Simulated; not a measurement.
A set of 12 reactions (group exchange), with CCSD(T)/CBS values in kJ/mol:

```csv
reaction,ΔE
`[OH][Ga]([SiH3])[SH]` + `C=N[SiH2]N` → `C=N[SiH](N)[SiH3]` + `[OH][GaH][SH]`,29.4
`[SiH3][CH](S)[GaH2]` + `C=C(C)O` → `C/C(O)=[CH]/[GaH2]` + `[SiH3]CS`,-0.7
`FB(F)OC(F)(F)F` + SiH₄ → `FB(F)[SiH3]` + `OC(F)(F)F`,124.4
`C[O][In]([SH])[Cl]` + CH₄ → `[CH3][In]([SH])[Cl]` + CH₃OH,33.6
`COCC(F)(F)F` + `C=O` → `O=CCC(F)(F)F` + CH₃OH,-64.1
`O[CH2][GaH][OH]` + `CCCCO` → `CCCC(O)CO` + `[OH][GaH2]`,-14.7
`BB(N)C[SiH3]` + SiH₄ → `NB([SiH3])C[SiH3]` + BH₃,-5.1
`C[O][In]([SH])[Cl]` + CH₄ → `C[O][In]([CH3])[Cl]` + H₂S,94.5
`[SiH3][N]([SiH3])[ZnH]` + `[OH][InH2]` → `[OH][InH][ZnH]` + `[SiH3]N[SiH3]`,-20.3
`Cl[SiH2][GeH2][Cl]` + SiH₄ → `[SiH3][GeH2][SiH2]Cl` + HCl,43.8
`C[SiH2][GaH][NH2]` + `C=N` → `N=[CH][GaH][NH2]` + `C[SiH3]`,29.3
`OC(O)=C[SiH3]` + `ClC1=CO[SiH2]1` → `[SiH3]C1=CO[SiH2]1` + `OC(O)=CCl`,-19.1
```

Program: an electronic-structure code. Geometries: PBE0-D4/def2-TZVP. ΔE: electronic, gas phase. CCSD(T)/CBS is the MP2 limit (def2-TZVPP, def2-QZVPP) plus CCSD(T) − MP2 in def2-TZVPP, frozen cores. This one scheme is used for every species. Functionals use def2-TZVPP. B3LYP here is the variant with VWN-RPA as its local correlation; programs differ in this. Elements past krypton have def2 core potentials. For Ga, Ge, In outer-core shells are correlated without core-valence functions, which leaves a few kJ/mol of doubt a bond. Scalar relativity is left out up to krypton. One conformer a species, not always the lowest. Close contacts that the SMILES don't draw, and that count in the energies: Ga···S 2.58 Å in `[SiH3][CH](S)[GaH2]`.

Q: Give the mean, mean absolute and largest difference (level minus CCSD(T)/CBS, kJ/mol) for: PBE-D4, ωB97X-V, ωB97M-V, PBE, r2SCAN, PBE0, B3LYP, HF/def2-TZVPP, MP2/def2-TZVPP, SCS-MP2/def2-TZVPP, CCSD/def2-TZVPP, CCSD(T)/def2-TZVPP, HF/CBS(def2), MP2/CBS(def2). (An estimate is asked.)

A: Computed: 
| level | mean | mean absolute | largest |
| --- | --- | --- | --- |
| PBE-D4 | -1.9 | 4.7 | -15.9 |
| ωB97X-V | -0.6 | 3.3 | -8.1 |
| ωB97M-V | -0.6 | 3.0 | 6.7 |
| PBE | -2.0 | 5.9 | -17.8 |
| r2SCAN | 1.2 | 2.6 | 5.2 |
| PBE0 | -2.2 | 5.0 | -11.6 |
| B3LYP | 0.5 | 5.6 | -16.1 |
| HF/def2-TZVPP | 2.9 | 10.7 | 31.3 |
| MP2/def2-TZVPP | 0.3 | 3.5 | 9.8 |
| SCS-MP2/def2-TZVPP | 1.3 | 4.0 | 11.4 |
| CCSD/def2-TZVPP | 0.0 | 3.2 | 5.4 |
| CCSD(T)/def2-TZVPP | 0.1 | 2.7 | 7.0 |
| HF/CBS(def2) | 3.2 | 10.6 | 32.3 |
| MP2/CBS(def2) | 0.2 | 2.2 | -5.2 |

The largest T1 diagnostic in the set is 0.017, for `[OH][InH][ZnH]` (customary mark 0.02).

CCSD(T)/CBS is a level of theory with its own doubt, and the functionals carry their triple-zeta basis error, so these figures describe this set and don't rank the functionals.

Wall-clock times of runs on species here (2 to 19 atoms): PBE-D4/def2-TZVPP single point (43 runs), 0.2 to 4.1 s each on 2 to 4 threads, plus one NVIDIA H100 GPU for one of the runs; wB97X-V/def2-TZVPP single point (43 runs), 0.45 to 13 s each on 2 to 4 threads, plus one NVIDIA H100 GPU for one of the runs; MP2/def2-QZVPP single point (28 runs), 7.5 to 39 s each on 2 to 4 threads, plus one NVIDIA H100 GPU for one of the runs; PBE0-D4/def2-TZVP vibrational analysis (36 runs), 1.5 s to 3.7 min each on 2 to 4 threads, plus one NVIDIA H100 GPU for one of the runs. They ran on various AMD EPYC, Arm Neoverse and Intel Xeon processors (where recorded). Some hosts and some GPUs were shared, so the times are rough. The program was a development build.
